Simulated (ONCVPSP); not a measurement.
curium, ONCV: configuration errors across variants

ONCVPSP 4.0.1 input, shortened (lines: element, Z, core and valence counts, functional; n l f; lmax; l rc ep ncon nbas qcut; lloc lpopt rc5 dvloc0; l nproj debl; icmod fcfact rcfact), PBE, scalar-relativistic:

```
  Cm 96.00   14    4        4      upf
    1    0    2.00
    2    0    2.00
    2    1    6.00
    3    0    2.00
    3    1    6.00
    3    2   10.00
    4    0    2.00
    4    1    6.00
    4    2   10.00
    4    3   14.00
    5    0    2.00
    5    1    6.00
    5    2   10.00
    5    3    7.00
    6    0    2.00
    6    1    6.00
    6    2    1.00
    7    0    2.00
    2
    0    2.45    0.00    4    8    5.40
    1    2.00    0.00    3    6    5.90
    2    3.55    0.00    4    9    4.50
    4    5    1.35    0.00
    0    3    0.30
    1    2    2.90
    2    2    1.00
    2    0.50    0.65
```

All-electron excitation energies from the reference (eV): (1) 6s2 6p6 6d1 7s1 7.142; (2) 6s2 6p6 6d1 7s0 19.974; (3) 6s2 6p6 6d2 7s0 9.297.

A true bound ghost makes a file unfit for plane-wave use even where its test errors are small: the radial tests pick states by their node count and pass the ghost by.

Errors AE − PS in meV (a dash: test not solved or not reliable):

```tsv
change	(1)	(2)	(3)	bound ghosts	GHOST(+) flags above zero
base	-2.2	-3.0	+1.3	none	s, p, d
all radii but the core radius scaled by about 0.79 (s 1.92, p 1.58, d 2.80 bohr); local potential polynomial inside 1.06 bohr (lpopt 5, dvloc0 0 Ha)	-1.1	+4.2	+6.9	s, p	s, d
all radii but the core radius scaled by about 0.86 (s 2.10, p 1.72, d 3.04 bohr); local potential polynomial inside 1.16 bohr (lpopt 5, dvloc0 0 Ha)	-1.5	+1.9	+4.6	s	s, p, d
all radii but the core radius scaled by about 0.97 (s 2.38, p 1.94, d 3.44 bohr); local potential polynomial inside 1.30 bohr (lpopt 5, dvloc0 0 Ha)	-1.9	-1.7	+2.4	s	p, d
all radii but the core radius scaled by about 1.06 (s 2.60, p 2.12, d 3.78 bohr); local potential polynomial inside 1.44 bohr (lpopt 5, dvloc0 0 Ha)	-2.5	-5.4	+0.8	none	s, p, d
all radii but the core radius scaled by about 1.13 (s 2.78, p 2.26, d 4.02 bohr); local potential polynomial inside 1.52 bohr (lpopt 5, dvloc0 0 Ha)	-3.0	-9.2	+0.5	d	s, p
all radii but the core radius scaled by about 1.19 (s 2.90, p 2.38, d 4.22 bohr); local potential polynomial inside 1.60 bohr (lpopt 5, dvloc0 0 Ha)	-3.3	-11	+1.0	none	s, d
all radii but the core radius scaled by about 1.25 (s 3.08, p 2.50, d 4.46 bohr); local potential polynomial inside 1.70 bohr (lpopt 5, dvloc0 0 Ha)	-3.8	-14	+1.6	none	s, p
all radii but the core radius scaled by about 1.31 (s 3.20, p 2.62, d 4.64 bohr); local potential polynomial inside 1.76 bohr (lpopt 5, dvloc0 0 Ha)	-4.3	-18	+2.1	none	s
```

(1) Give the same row for: all radii but the core radius scaled by about 0.91 (s 2.24, p 1.82, d 3.24 bohr); local potential polynomial inside 1.22 bohr (lpopt 5, dvloc0 0 Ha).

Answers

(1) -1.8, -0.6, +2.4; bound ghosts: s; GHOST(+) flags above zero: p, d.

Timing: 10 timed runs behind this took 4.5 to 5.8 s of wall time each (median 4.8 s), on one thread (processor not recorded).
